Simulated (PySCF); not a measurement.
# Finite-field polarisability of B⁻ (boron, charge -1)

[He] 2s2 2p2, high-spin 3P determinant. Computed with PySCF 2.14 in aug-cc-pVDZ-DK (4s3p2d, 23 functions), with the spin-free X2C one-electron Hamiltonian (Gaussian nucleus). Frozen: 1s2. Energy changes in a uniform field (μhartree):

```
axis  F (au)        HF       MP2      CCSD   CCSD(T)
   x  0.0023  -103.227  -104.182  -102.973  -104.637
   x  0.0046  -412.984  -416.802  -411.950  -418.632
   y  0.0013   -94.465   -90.707  -101.146  -102.082
   y  0.0026  -381.204  -362.090  -405.760  -409.050
```

By symmetry the remaining axis equals y.

Problem. Derive α along x at CCSD(T) from the two fields.

Solution. With ΔE = −αF²/2 − γF⁴/24, α = −(16 ΔE(F) − ΔE(2F))/(6F²) = 39.56 bohr³.

Problem. And the mean polarisability at each level?

Solution. The components xx, yy, zz at CCSD(T) are 39.56, 120.7, 120.7, the third axis being equal by symmetry to one of the two computed. Means: HF 87.32, MP2 84.74, CCSD 92.70, CCSD(T) 93.68 bohr³.

The polarisability of an anion needs two sets of diffuse s and p functions; this basis lacks them, so these values show the method and not the converged property.

A double-zeta set is small for polarisabilities.
